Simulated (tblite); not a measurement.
Input of a run (GFN2-xTB geometry optimisation, gas phase (tblite 0.8.0)), started from a force field or distance geometry:
```
{"job": {"kind": "relax", "xc": "GFN2-xTB", "basis": "xTB"}, "charge": 0, "multiplicity": 1}
C      3.140300     0.268000     0.035000
C      1.915300     0.374700    -0.536200
Si     0.328400     0.351700     0.339300
C     -0.550800    -1.290900     0.029000
C     -1.207400    -0.087900    -0.557200
F     -1.128600    -0.031900    -1.962900
C     -2.439600     0.514200     0.019400
F     -3.541300    -0.012500    -0.546800
F     -2.539100     0.297300     1.359800
F     -2.480400     1.849400    -0.177200
H      4.024900     0.285100    -0.581100
H      3.272400     0.166100     1.110300
H      1.838000     0.466800    -1.595700
H      0.349100     0.554900     1.801500
H     -0.972300    -1.727700     0.934300
H     -0.016600    -1.968200    -0.605900
```

Output (eV, eV/Å):
```
step      E/eV     max force
  0    -933.74544    2.842
  1    -933.93017    1.731
  2    -934.02313    1.086
  3    -934.13056    0.962
  4    -934.19975    0.583
  5    -934.22786    0.483
  6    -934.25899    0.440
  7    -934.28182    0.490
  8    -934.30001    0.432
  9    -934.31352    0.350
 10    -934.32942    0.301
 11    -934.34802    0.403
 12    -934.36308    0.368
 13    -934.37000    0.236
 14    -934.37389    0.172
 15    -934.37760    0.209
 16    -934.38130    0.178
 17    -934.38526    0.201
 18    -934.38936    0.204
 19    -934.39336    0.216
 20    -934.39646    0.171
 21    -934.39817    0.093
 22    -934.39902    0.080
 23    -934.39962    0.077
 24    -934.40018    0.073
 25    -934.40079    0.068
 26    -934.40142    0.077
 27    -934.40214    0.087
 28    -934.40310    0.102
 29    -934.40435    0.108
 30    -934.40574    0.106
 31    -934.40701    0.100
 32    -934.40808    0.078
 33    -934.40917    0.096
 34    -934.41056    0.136
 35    -934.41240    0.135
 36    -934.41449    0.120
 37    -934.41630    0.097
 38    -934.41763    0.080
 39    -934.41881    0.101
 40    -934.42034    0.128
 41    -934.42210    0.147
 42    -934.42345    0.097
 43    -934.42424    0.086
 44    -934.42483    0.080
 45    -934.42548    0.089
 46    -934.42619    0.098
 47    -934.42675    0.072
 48    -934.42718    0.053
 49    -934.42755    0.050
 50    -934.42804    0.064
 51    -934.42855    0.059
 52    -934.42907    0.058
 53    -934.42949    0.053
 54    -934.42986    0.046
 55    -934.43012    0.032
 56    -934.43030    0.027
 57    -934.43044    0.026
 58    -934.43060    0.046
 59    -934.43083    0.056
 60    -934.43115    0.048
 61    -934.43150    0.045
 62    -934.43181    0.045
 63    -934.43211    0.042
 64    -934.43247    0.051
 65    -934.43286    0.041
 66    -934.43321    0.037
 67    -934.43347    0.043
 68    -934.43372    0.040
 69    -934.43399    0.047
 70    -934.43426    0.048
 71    -934.43449    0.038
 72    -934.43465    0.037
 73    -934.43481    0.034
 74    -934.43502    0.031
 75    -934.43521    0.037
 76    -934.43536    0.036
 77    -934.43550    0.031
 78    -934.43569    0.041
 79    -934.43594    0.047
 80    -934.43621    0.048
 81    -934.43649    0.047
 82    -934.43680    0.038
 83    -934.43710    0.050
 84    -934.43736    0.044
 85    -934.43753    0.036
 86    -934.43767    0.034
 87    -934.43782    0.037
 88    -934.43807    0.035
 89    -934.43832    0.040
 90    -934.43851    0.028
 91    -934.43863    0.033
 92    -934.43873    0.024
 93    -934.43880    0.018
 94    -934.43885    0.019
 95    -934.43889    0.015
 96    -934.43894    0.015
 97    -934.43896    0.009
```

Summarise the run.

The energy falls by 66.9 kJ/mol over 97 L-BFGS steps, the largest force on an atom goes from 2.84 to 0.009 eV/Å, and the atoms move by 0.348 Å rms after alignment. The bond that changes most is Si3–C5 (SiH silicon to sp3 C–F carbon), which lengthens by 0.082 Å. Bonds longer at the end by more than 0.005 Å: 6 of 16; shorter: 7. Among the angles that change most is C4–Si3–H14, from 106.8° to 118.2°. Among the dihedrals that turn most is C1–C2–Si3–C5, from -158° to 160°. The energy never rose by more than 1e-5 eV on the way. The first step brought 27 % of the lowering.

What are the final bond lengths?

C1=C2 1.326 Å, C2–Si3 1.863 Å, Si3–C4 1.892 Å, C4–C5 1.530 Å, C5–F6 1.377 Å, C5–C7 1.496 Å, C7–F8 1.345 Å, C7–F9 1.350 Å, C7–F10 1.340 Å, Si3–C5 1.914 Å, C1–H11 1.078 Å, C1–H12 1.077 Å, C2–H13 1.085 Å, Si3–H14 1.448 Å, C4–H15 1.081 Å, C4–H16 1.082 Å. Numbering counts from 1 in the input's order; the species is `C=C[Si@@H]1C[C@@]1(F)C(F)(F)F`.

Its GFN2-xTB frequencies are all real (lowest 40 cm⁻¹). One conformer, not necessarily the lowest.

These are computed values.

Wall times with 16 atoms in the input: GFN2-xTB harmonic vibrations run, 1.1 s; GFN2-xTB geometry optimisation, 1.4 s. They ran on one thread of Arm Neoverse N1. Each time covers all that its run computed. The hosts were shared with other jobs, which can slow a run.
